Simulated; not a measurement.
Reactions of CH4BFO, SMILES `OBCF`.

Program: an electronic-structure code. Geometries: PBE0-D4/def2-TZVP. ΔE: electronic, gas phase. CCSD(T)/CBS adds triple-zeta CCSD(T) − MP2 to the extrapolated MP2 energy (def2 sets, frozen cores). This one scheme is used for every species. For Ge outer-core shells are correlated without core-valence functions, which leaves a few kJ/mol of doubt a bond. Scalar relativity is left out up to krypton. One conformer a species, not always the lowest. Close contacts that the SMILES don't draw, and that count in the energies: S···B 2.14 Å in `BCSBO`.

(1) Order these by ΔE at CCSD(T)/CBS, lowest first. (Estimate.)
A. `OBCF` + `[SiH3][N]([SiH3])[GeH3]` → `OBN([SiH3])[SiH3]` + `F[CH2][GeH3]`
B. `OBCF` + `BC=NB` → `BN=CBCF` + `BO`
C. `OBCF` + H–F → `FBCF` + H₂O
D. `OBCF` + `O[SiH](F)[SiH2]S` → `OB[SiH](O)F` + `FC[SiH2]S`
E. `OBCF` + `BCS` → `BCSBO` + fluoromethane
F. `OBCF` + HCl → `OBCl` + fluoromethane
G. `OBCF` + `BNC` → `BN(C)CF` + `BO`
H. `OBCF` + `FC(F)N[SiH3]` → `OBN[SiH3]` + `FCC(F)F`

Largest T1 diagnostic: 0.017, for `BC=NB`.

Results:

(1) H (-29.7 kcal/mol), E (-25.9 kcal/mol), F (-23.9 kcal/mol), A (-16.8 kcal/mol), B (-2.1 kcal/mol), C (-0.1 kcal/mol), G (+6.7 kcal/mol), D (+9.2 kcal/mol).

Wall-clock times of runs on species here (2 to 13 atoms): PBE0-D4/def2-TZVP relaxation (23 runs), 0.65 s to 2.6 min each; PBE0-D4/def2-TZVP vibrational analysis (17 runs), 0.8 s to 4 min each. They ran on 2 to 4 threads of various Arm Neoverse and Intel Xeon processors (where recorded). Some hosts were shared, and the program was a development build.
